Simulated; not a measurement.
Input:

Input:
```yaml
crystal:
  periodic: [false, false, false]
  atoms:
    - {symbol: Zr, position_ang: [0.00000000, 0.00000000, 0.00000000]}
    - {symbol: I, position_ang: [0.00000000, 0.00000000, 2.73971683]}
    - {symbol: I, position_ang: [-0.00000000, -0.00000000, -2.73971683]}
basis:
  gaussian:
    orbitals: def2-TZVPD
hamiltonian:
  xc: {name: BHLYP}
magnetization: {spin_polarized: true, initial_magnetization: 2}
output: {forces: true}
```

**Question.** What final total energy does it print?

**Answer.** -642.36432 Eh (BHLYP/def2-TZVPD). The basis has 158 functions.

The spin state was set by rule; other spins were not relaxed.
